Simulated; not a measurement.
Reaction (redistribution): `C=NB(F)Br` + `N[SiH](Cl)Br` → `FB(Br)Br` + `C=N[SiH](N)Cl`

Isolated molecules relaxed with PBE0-D4/def2-TZVP; ΔE leaves out vibrations. CCSD(T)/CBS is the MP2 limit (def2-TZVPP, def2-QZVPP) plus CCSD(T) − MP2 in def2-TZVPP, frozen cores. Functionals use def2-TZVPP. For Br outer-core shells are correlated without core-valence functions, which leaves a few kJ/mol of doubt a bond. Scalar relativity is left out up to krypton. Each species was taken in one conformer, which may not be the lowest.

`C=NB(F)Br`:

Cartesian coordinates in Å:
```
C -0.146 1.006 -0.876
N 0.226 0.278 0.060
B 0.292 -0.910 0.754
F 1.312 -1.743 0.607
Br -1.056 -1.329 2.065
H 0.121 2.067 -0.901
H -0.750 0.632 -1.710
```

`N[SiH](Cl)Br`:

Cartesian coordinates in Å:
```
N -0.721 0.509 -0.703
Si 0.469 -0.062 0.357
Cl -0.181 0.288 2.259
Br 0.905 -2.239 0.202
H -1.693 0.309 -0.529
H -0.524 0.565 -1.690
H 1.744 0.631 0.104
```

`FB(Br)Br`:

Z-matrix (Å, degrees):
```
B
F 1 1.307
Br 1 1.901 2 119.1
Br 1 1.901 2 119.1 3 180.0
```

`C=N[SiH](N)Cl`:

```xyz
10

C    -1.051    1.704    0.211
N    -0.484    0.713    0.734
Si   -0.097   -0.805    0.005
N     1.557   -1.185    0.063
Cl   -0.611   -0.811   -1.997
H    -1.235    2.611    0.799
H    -1.389    1.732   -0.836
H    -0.895   -1.819    0.721
H     2.023   -1.300    0.948
H     2.180   -0.839   -0.648
```

(1) Is it downhill or uphill in electronic energy at CCSD(T)/CBS, and by how much? (Estimate.)

(2) What do these levels give: r2SCANh-D4, CAM-B3LYP-D4, B2PLYP, BHLYP, RPA@PBE/def2-TZVPP, MP2/CBS(def2)? (An estimate is asked.)

Largest T1 diagnostic among the species: 0.012.

## Answers

(1) The program gave: Uphill: ΔE = +51.3 kJ/mol.

(2) Computed: r2SCANh-D4 58.4, CAM-B3LYP-D4 58.9, B2PLYP 55.2, BHLYP 60.7, RPA@PBE/def2-TZVPP 41.6, MP2/CBS(def2) 50.7 kJ/mol.

At CCSD(T), def2-SVP lies +7.2 kJ/mol from the extrapolated value and def2-TZVPP −3.6 kJ/mol. In def2-TZVPP, CCSD(T) changes the Hartree–Fock value by −10.8 kJ/mol (the triples alone add −2.0 kJ/mol) and MP2 changes it by −11.4 kJ/mol.

Wall-clock times of runs on species here (4 to 10 atoms): PBE0-D4/def2-TZVPP single point (4 runs), 0.85 to 2.9 s each; CCSD(T)/def2-SVP single point (4 runs), 1.8 to 5.5 s each; B3LYP-D4/def2-TZVPP single point (4 runs), 1.1 to 4.5 s each; MP2/def2-QZVPP single point (4 runs), 4.4 to 20 s each; PBE0-D4/def2-TZVP relaxation (4 runs), 6.5 to 68 s each; CCSD(T)/def2-TZVPP single point (4 runs), 6.5 s to 2.1 min each. They ran on 4 threads of various Arm Neoverse and Intel Xeon processors. The hosts were shared with other jobs. The program was a development build.
